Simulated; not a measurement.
**Redistribution: C2H7ClSi2 + SiH3(SiH3) → C2H10Si3 + SiH3Cl**

Gas-phase species: C2H7ClSi2 `C=C[SiH]([SiH3])Cl`, singlet; SiH3(SiH3) (disilane), singlet; C2H10Si3 `C=C[SiH]([SiH3])[SiH3]`, singlet; SiH3Cl (chlorosilane) `[SiH3]Cl`, singlet. The partners trade Cl for SiH3; both sit on Si, so the bond types are kept.

Shapes, held fixed at every level: PBE0-D4/def2-TZVP. Flexible molecules stand in one conformer, not always the lowest. Programs: an electronic-structure code. Electronic energies: no zero-point or thermal term.

```csv
level,kind,ΔE (kJ/mol),less CCSD(T)/CBS estimate
HF/def2-TZVPP,Hartree–Fock,+4.1,+3.0
r2SCAN-D4/def2-TZVPP,meta-GGA,+1.5,+0.4
wB97M-V/def2-TZVPP,range-separated hybrid,+2.4,+1.3
wB97X-V/def2-TZVPP,range-separated hybrid,+2.9,+1.8
MP2/def2-TZVPP,perturbation theory,-0.9,-2.0
CCSD(T)/def2-TZVPP,coupled cluster or CI,+0.7,-0.4
CCSD/def2-TZVPP,coupled cluster or CI,+1.5,+0.4
CCSD(T)/CBS estimate,coupled cluster or CI,+1.1,0.0
```

The highest level, CCSD(T)/CBS estimate, gives ΔE = +1.1 kJ/mol; the levels span -0.9 to +4.1. That is about zero within the method's error. They disagree on the sign: 7 of 8 are positive. The column of differences is taken from that level and isn't an error. No measured value is set beside it here. The CBS estimate extrapolates MP2 from def2-TZVPP and def2-QZVPP and adds CCSD(T) − MP2 in the triple-zeta set, cores frozen.

Run times: 23 timed runs behind this (inputs of 5 to 15 atoms) took 2.3 s to 2.4 min of wall time each (median 4.8 s), on 2 to 4 threads of AMD EPYC 7R13 or Intel Xeon Platinum 8581C (where recorded), plus one NVIDIA H100 GPU for 5 of the runs. Some hosts and some GPUs were shared with other jobs. The program was a development build.
